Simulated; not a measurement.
A set of 12 reactions (hydrolysis), with CCSD(T)/CBS values in kJ/mol:

```tsv
reaction	ΔE
`C[S][SbH2]` + H₂O → `[OH][SbH2]` + CH₃SH	53.3
`SC[CH2][SnH3]` + H₂O → `O[CH2][SnH3]` + CH₃SH	77.3
`FCS[SiH3]` + H₂O → `OCS[SiH3]` + H–F	-2.2
`BSCS` + H₂O → `BSCO` + H₂S	33.9
`ClC[SiH2][TeH]` + H₂O → `O[SiH2]CCl` + H₂Te	-25.3
`C[N](C)[Hf]([F])([N](C)C)[N](C)C` + H₂O → `C[N](C)[Hf]([OH])([N](C)C)[N](C)C` + H–F	56.3
`C=C(C)C(O)=S` + H₂O → `OC(O)=S` + `C=CC`	29.1
`C[Si](O)(S)BF` + H₂O → `OBF` + `C[SiH](O)S`	-182.6
`O[SiH2][CH2][GeH3]` + H₂O → `O[CH2][GeH3]` + `O[SiH3]`	127.8
`C[O][Cd][Cl]` + H₂O → `[OH][Cd][Cl]` + CH₃OH	-7.1
`CC(O)(O)S` + H₂O → `CC(O)(O)O` + H₂S	-9.3
`C[NH][Al]([CH3])[F]` + H₂O → `[CH3][Al]([OH])[F]` + CH₃NH₂	-46.8
```

Isolated molecules relaxed with PBE0-D4/def2-TZVP; ΔE leaves out vibrations. CCSD(T)/CBS adds triple-zeta CCSD(T) − MP2 to the extrapolated MP2 energy (def2 sets, frozen cores). This one scheme is used for every species. DFT in def2-TZVPP. B3LYP here is the variant with VWN-RPA as its local correlation; programs differ in this. def2 core potentials past Kr. For Cd, Ge, Hf, Sb, Sn, Te outer-core shells are correlated without core-valence functions, which leaves a few kJ/mol of doubt a bond. Scalar relativity is left out up to krypton. One conformer a species, not always the lowest.

Question: Give the mean, mean absolute and largest difference (level minus CCSD(T)/CBS, kJ/mol) for: B3LYP-D4, ωB97X-V, B2PLYP, r2SCAN, PBE0, B3LYP, HF/def2-TZVPP, SCS-MP2/def2-TZVPP, CCSD/def2-TZVPP, CCSD(T)/def2-TZVPP, MP2/def2-QZVPP, HF/CBS(def2), MP2/CBS(def2), CCSD/CBS(def2). (Estimate.)

Answer: The calculation gave: 
```
             level   mean  mean absolute  largest
          B3LYP-D4   -5.2            7.1    -16.2
           ωB97X-V   -7.3            9.4    -19.8
            B2PLYP   -7.5            9.3    -14.7
            r2SCAN   -6.1            8.6    -17.3
              PBE0   -5.1            6.9    -19.6
             B3LYP  -10.8           13.9    -25.2
     HF/def2-TZVPP  -16.2           19.4    -37.0
SCS-MP2/def2-TZVPP   -4.3            4.6     -9.9
   CCSD/def2-TZVPP   -5.9            6.5    -12.6
CCSD(T)/def2-TZVPP   -4.0            4.3     -9.1
    MP2/def2-QZVPP    2.3            4.5      8.5
      HF/CBS(def2)  -16.2           19.5    -36.5
     MP2/CBS(def2)    4.0            5.9     10.2
    CCSD/CBS(def2)   -1.9            2.3     -5.6
```

The largest T1 diagnostic in the set is 0.016, for `OC(O)=S` (customary mark 0.02).

CCSD(T)/CBS is a level of theory with its own doubt, and the functionals carry their triple-zeta basis error, so these figures describe this set and don't rank the functionals.

Wall-clock times of runs on species here (2 to 30 atoms): PBE0-D4/def2-TZVPP single point (34 runs), 0.15 to 6.5 s each on 2 to 11 threads, plus one NVIDIA H100 GPU for 3 of the runs; B3LYP-D4/def2-TZVPP single point (34 runs), 0.25 to 10 s each on 2 to 11 threads, plus one NVIDIA H100 GPU for 3 of the runs; CCSD(T)/def2-QZVPP single point (7 runs), 0.75 to 87 s each on 2 to 4 threads; MP2/def2-QZVPP single point (27 runs), 3.4 to 52 s each on 2 to 11 threads, plus one NVIDIA H100 GPU for 3 of the runs; CCSD(T)/def2-TZVPP single point (34 runs), 0.25 s to 6.7 min each on 2 to 11 threads, plus one NVIDIA H100 GPU for 3 of the runs; PBE0-D4/def2-TZVP vibrational analysis (27 runs), 0.8 s to 4.9 min each on 2 to 4 threads. They ran on various AMD EPYC, Arm Neoverse and Intel Xeon processors (where recorded). Some hosts and some GPUs were shared, and the program was a development build.
